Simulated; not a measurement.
Consider the cleavage of the Si–Si bond: `C[SiH](F)[SiH2]S` + `O[SiH2][SiH3]` → `[SiH3][SiH2]O[SiH2]S` + `C[SiH2]F`.

Isolated molecules relaxed with PBE0-D4/def2-TZVP; ΔE leaves out vibrations. CCSD(T)/CBS is the MP2 limit (def2-TZVPP, def2-QZVPP) plus CCSD(T) − MP2 in def2-TZVPP, frozen cores. DFT in def2-TZVPP. B3LYP here is the variant with VWN-RPA as its local correlation; programs differ in this. One conformer a species, not always the lowest.

`C[SiH](F)[SiH2]S`:

```xyz
12

C    -1.515   -0.492    1.089
Si    0.138    0.356    1.095
F    -0.081    1.931    1.335
Si    1.277    0.059   -0.936
S    -0.137    0.516   -2.482
H    -1.380   -1.570    0.965
H    -2.140   -0.134    0.268
H    -2.042   -0.319    2.030
H     0.983   -0.140    2.216
H     2.481    0.928   -1.032
H     1.729   -1.357   -1.045
H     0.685    0.223   -3.505
```

`O[SiH2][SiH3]`:

```xyz
9

O    -1.151    1.071    1.349
Si   -0.204    1.005   -0.006
Si    0.695   -1.133   -0.367
H    -1.907    0.485    1.390
H    -0.970    1.407   -1.222
H     0.877    1.996    0.219
H     1.491   -1.145   -1.625
H    -0.402   -2.134   -0.498
H     1.572   -1.551    0.760
```

`[SiH3][SiH2]O[SiH2]S`:

```xyz
13

Si    2.045   -0.656   -0.637
Si   -0.189   -0.478   -1.331
O    -1.231   -0.512   -0.052
Si   -1.399    0.168    1.422
S    -0.760    2.201    1.463
H     2.270   -1.943    0.076
H     2.933   -0.610   -1.831
H     2.404    0.463    0.275
H    -0.383    0.783   -2.098
H    -0.549   -1.619   -2.213
H    -2.827    0.057    1.790
H    -0.520   -0.505    2.408
H    -1.792    2.652    0.729
```

`C[SiH2]F`:

Cartesian coordinates in Å:
```
C -0.119 -0.928 0.308
Si 0.065 0.819 -0.283
F 1.572 1.309 -0.036
H 0.103 -1.006 1.375
H -1.144 -1.272 0.148
H 0.553 -1.598 -0.234
H -0.202 0.933 -1.740
H -0.827 1.743 0.462
```

```tsv
level	ΔE (kJ/mol)
B3LYP-D4	-129.3
PBE	-101.1
r2SCAN	-122.5
PBE0	-110.1
CCSD(T)/def2-TZVPP	-131.0
MP2/def2-QZVPP	-138.4
HF/CBS(def2)	-154.2
CCSD/CBS(def2)	-132.7
```

(1) What does CCSD(T)/CBS give? (Estimate.)

Largest T1 diagnostic among the species: 0.012.

Results:

(1) The program gave: -130.1 kJ/mol. The listed levels differ from it by 0.8, 29.0, 7.6, 20.0, -0.9, -8.3, -24.1, -2.6 kJ/mol.

From PBE to PBE0 (25 % exact exchange), in def2-TZVPP and without D4, ΔE moves by −9.1 kJ/mol. The D4 term adds −3.3 kJ/mol with B3LYP and −2.0 kJ/mol with PBE0; it sums over pairs of atoms, weighted by their polarisabilities, and B3LYP, whose exchange is more repulsive, gets the larger term. In def2-TZVPP, CCSD(T) changes the Hartree–Fock value by +20.7 kJ/mol (the triples alone add +2.7 kJ/mol) and MP2 changes it by +13.6 kJ/mol.

CCSD(T)/CBS has its own doubt, a few kJ/mol and more with outer-core shells, so smaller differences from it don't rank the levels.

Wall times of runs on species here (8 to 13 atoms): PBE0-D4/def2-TZVPP single point (4 runs), 2.1 to 6 s each on 2 to 4 threads; B3LYP-D4/def2-TZVPP single point (4 runs), 2.5 to 9.5 s each on 2 to 4 threads; MP2/def2-QZVPP single point (4 runs), 11 to 39 s each on 2 to 4 threads; PBE0-D4/def2-TZVP relaxation (4 runs), 10 to 73 s each on 2 to 4 threads; PBE0-D4/def2-TZVP vibrational analysis (2 runs), 59 to 80 s each on 2 threads; CCSD(T)/def2-TZVPP single point (4 runs), 1.9 s to 16 min each on 2 to 4 threads, plus one NVIDIA H100 GPU for 2 of the runs. They ran on various AMD EPYC, Arm Neoverse and Intel Xeon processors (where recorded). Some hosts and some GPUs were shared with other jobs. The program was a development build.
